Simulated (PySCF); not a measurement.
Predicted microwave data (PBE0-D3(BJ)/def2-SVP geometry optimisation, gas phase in PySCF) for one isomer of C2H8SSi:

- Rotational constants: A = 20905, B = 1430, C = 1393 MHz
- Dipole components: |μa| = 0.77 D, |μb| = 0.36 D, |μc| = 0.75 D
- Inertial defect: -14.80 u·Å²
- κ: -1.00

Problem. Which candidate fits, each taken in the one conformer that was computed?
A. `[CH3:1][CH2:2][SiH2:3][SH:4]` with C1–C2–Si3–S4 179°, C2–Si3–S4–H 65°
B. `[SiH3:1][CH2:2][CH2:3][SH:4]` with Si1–C2–C3–S4 -176°, C2–C3–S4–H -63°
C. `[CH3:1][S:2][CH2:3][SiH3:4]` with C1–S2–C3–Si4 179°

Solution. B. It is [SiH3]CCS. The candidates at the same level (rigid rotor, commonest isotopes):

```
   SMILES  A (MHz)  B (MHz)  C (MHz)  μa (D)  μb (D)  μc (D)  Δ (u·Å²)  point group                        rotor
[SiH3]CCS    20905     1430     1393    0.77    0.36    0.75    -14.80            –                            –
CSC[SiH3]    14866     1880     1741    0.70    1.69    0.00    -12.44           Cs  near-prolate asymmetric top
CC[SiH2]S    13948     1792     1668    1.58    0.63    0.81    -15.11            –  near-prolate asymmetric top
```

`CC[SiH2]S` has A 33 % too low; `CSC[SiH3]` has B 31 % too high. No structure here is proved a minimum.

Time and hardware: 3 timed runs behind this (PBE0-D3(BJ)/def2-SVP geometry optimisation; inputs of 12 atoms) needed 9.8 to 20 s of wall time each, on one thread of various Arm Neoverse and Intel Xeon processors. The hosts were shared with other jobs.
